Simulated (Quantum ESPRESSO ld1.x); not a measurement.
Values are calculated unless marked as measured or tabulated.
Task: The aim is the lawrencium ion Lr+ in [Rn] 5f14 7s2. What will ld1.x (Quantum ESPRESSO 7.5) do with this input?

```
 &input
    zed=103.0,
    iswitch=1,
    rel=0,
    dft='PW',
    config='[Rn] 5f14 7s2',
    dx=0.2,
    prefix='ld1',
    max_out_wfc=37,
    file_charge='ld1.rho',
 /
```

Result: Silently wrong. The radial step is too large to integrate the orbitals; the run ends without a warning, but the energy is off by -2.168 hartree against the default mesh.

Output (excerpt):

```
     Program LD1 v.7.5 starts

     --------------------------- All-electron run ----------------------------

     atomic number is103.00
     dft =PW   lsd =0 sic =0 latt =0  beta=0.20 tr2=1.0E-14
     Exchange-correlation= PW
                           (   1   4   0   0   0   0   0)
     mesh =  83 r(mesh) = 117.36292 a.u. xmin = -7.00 dx = 0.20000
     1 Ry =  13.60569312 eV

     n l     nl                  e(Ry)          e(Ha)          e(eV)
     1 0     1S 1( 2.00)     -9330.6376     -4665.3188   -126949.7919
     2 0     2S 1( 2.00)     -1656.0560      -828.0280    -22531.7899
     2 1     2P 1( 6.00)     -1608.6479      -804.3240    -21886.7703
     3 0     3S 1( 2.00)      -433.0531      -216.5265     -5891.9870
     3 1     3P 1( 6.00)      -409.1457      -204.5728     -5566.7104
     4 0     4S 1( 2.00)      -115.7826       -57.8913     -1575.3032
     4 1     4P 1( 6.00)      -104.2746       -52.1373     -1418.7287
     3 2     3D 1(10.00)      -364.4112      -182.2056     -4958.0674
     5 0     5S 1( 2.00)       -25.9059       -12.9530      -352.4683
     5 1     5P 1( 6.00)       -21.1172       -10.5586      -287.3136
     4 2     4D 1(10.00)       -82.6973       -41.3487     -1125.1541
     6 0     6S 1( 2.00)        -3.9646        -1.9823       -53.9415
     5 2     5D 1(10.00)       -12.5704        -6.2852      -171.0292
     4 3     4F 1(14.00)       -52.4726       -26.2363      -713.9255
     6 1     6P 1( 6.00)        -2.6342        -1.3171       -35.8407
     5 3     5F 1(14.00)        -2.3117        -1.1559       -31.4528
     7 0     7S 1( 2.00)        -0.7241        -0.3620        -9.8518

     final scf error:  5.6E-15 reached in  36 iterations

     Etot =  -67106.900828 Ry,  -33553.450414 Ha, -913035.899097 eV

     Ekin =   67090.974953 Ry,   33545.487477 Ha,  912819.216537 eV
     Encl = -159244.169574 Ry,  -79622.084787 Ha,-2166627.302852 eV
     Eh   =   26072.573697 Ry,   13036.286848 Ha,  354735.436646 eV
     Exc  =   -1026.279904 Ry,    -513.139952 Ha,  -13963.249428 eV
```

Run on one thread of a shared host, so times are rough (Intel(R) Xeon(R) Processor @ 2.60GHz): 0.5 s of CPU time, 0.75 s wall, 36 iterations on 83 mesh points.
